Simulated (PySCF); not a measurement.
The vertical singlet excitations below were computed for one of the candidates. Theory: TDDFT CAM-B3LYP/def2-SVPD, vertical, gas phase, core orbitals frozen in the response (PySCF 2.14.0, density-fitted response routines). Geometries: GFN2-xTB, one conformer each.

```
state  ν̃ (cm⁻¹)       f  main configurations (H = HOMO, L = LUMO)
   S1      51260   0.017                    H→L+1 (50%), H→L (26%)
   S2      54010   0.083                    H→L (57%), H→L+1 (29%)
   S3      55960   0.017   H→L+4 (41%), H→L+1 (12%), H-1→L+1 (10%)
   S4      60630   0.096                               H-1→L (39%)
   S5      61230   0.082                  H→L+2 (66%), H-1→L (15%)
   S6      62220  0.0006                H-1→L+1 (61%), H→L+3 (13%)
   S7      62710  0.0041      H→L+3 (31%), H-2→L (12%), H→L+4 (9%)
   S8      63790   0.129      H-4→L (23%), H-1→L (14%), H-2→L (8%)
```

Task: Which candidate is it? All have the formula C4H8FNSi2.
A. `N#C[C@@]1(F)CC[SiH2][SiH2]1`
B. `N#C[C@H](F)/C([SiH3])=C\[SiH3]`
C. `[C@@H](C#N)(/C(=C/[SiH3])[SiH3])F`
D. `N#C/C(=C\F)C([SiH3])[SiH3]`

Result: A. Its S1, at 6.36 eV, is the highest among the candidates; the nearest of the others has S1 at 5.87 eV. S1 is HOMO→LUMO+1 (50%), HOMO→LUMO (26%). Löwdin shares by element: HOMO silicon 42%, carbon 14% or more, nitrogen 11% (atoms not listed hold the other 34%); LUMO silicon 46%, carbon 15% or more (atoms not listed hold the other 39%). At the same level the other candidates give, for their lowest levels:
- `N#C/C(=C\F)C([SiH3])[SiH3]`: 5.71 eV (f 0.270); 6.58 eV (f 0.007); 6.74 eV (f 0.002); 6.78 eV (f 0.000); 7.19 eV (f 0.039); T1 3.43 eV; HOMO -8.87, LUMO -0.51 eV
- `N#C[C@@H](F)/C([SiH3])=C/[SiH3]`: 5.87 eV (f 0.004); 6.28 eV (f 0.340); 7.01 eV (f 0.015); 7.24 eV (f 0.003); 7.45 eV (f 0.003); T1 3.90 eV; HOMO -9.68, LUMO -0.56 eV
- `N#C[C@H](F)/C([SiH3])=C\[SiH3]`: 5.82 eV (f 0.002); 6.38 eV (f 0.358); 6.99 eV (f 0.052); 7.17 eV (f 0.010); 7.51 eV (f 0.006); T1 3.96 eV; HOMO -9.72, LUMO -0.50 eV
Triplets come from the Tamm–Dancoff approximation.

Cost: 4 timed runs behind this (TDDFT CAM-B3LYP/def2-SVPD; inputs of 16 atoms) took 67 s to 2.7 min of wall time each, on one thread of various Arm Neoverse and Intel Xeon processors. The hosts were shared, so the times are rough.
